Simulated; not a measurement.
Gas-phase electronic energies from the program, PBE0-D4/def2-TZVP geometries. CCSD(T)/CBS adds triple-zeta CCSD(T) − MP2 to the extrapolated MP2 energy (def2 sets, frozen cores). This one scheme is used for every species. Functionals use def2-TZVPP. One conformer a species, not always the lowest.

`[SiH3]OCCS` + H₂O → `OCCO[SiH3]` + H₂S  (formal hydrolysis of a C–S bond)

| species | r2SCAN-D4 energy (Eh) |
| --- | --- |
| `[SiH3]OCCS` | -843.90060 |
| H₂O | -76.42324 |
| `OCCO[SiH3]` | -520.93975 |
| H₂S | -399.37429 |

**Question.** Work out ΔE.

**Answer.** ΔE = (-520.93975) + (-399.37429) − (-843.90060) − (-76.42324) = 0.00980 Eh = +6.1 kcal/mol. CCSD(T)/CBS gives +8.1 kcal/mol.

Largest T1 diagnostic among the species: 0.011.

The D4 term adds +1.0 kcal/mol with B3LYP and +0.5 kcal/mol with PBE0; it sums over pairs of atoms, weighted by their polarisabilities, and B3LYP, whose exchange is more repulsive, gets the larger term. In def2-TZVPP, CCSD(T) changes the Hartree–Fock value by +2.6 kcal/mol (the triples alone add +0.5 kcal/mol) and MP2 changes it by +4.7 kcal/mol.

B3LYP here is the variant with VWN-RPA as its local correlation; programs differ in this.

Wall-clock times of runs on species here (3 to 13 atoms): PBE0-D4/def2-TZVPP single point (4 runs), 0.2 to 4.9 s each; CCSD(T)/def2-TZVPP single point (4 runs), 0.3 s to 5.9 min each. They ran on 2 to 4 threads of Arm Neoverse V1 (where recorded). Some hosts were shared, and the program was a development build.
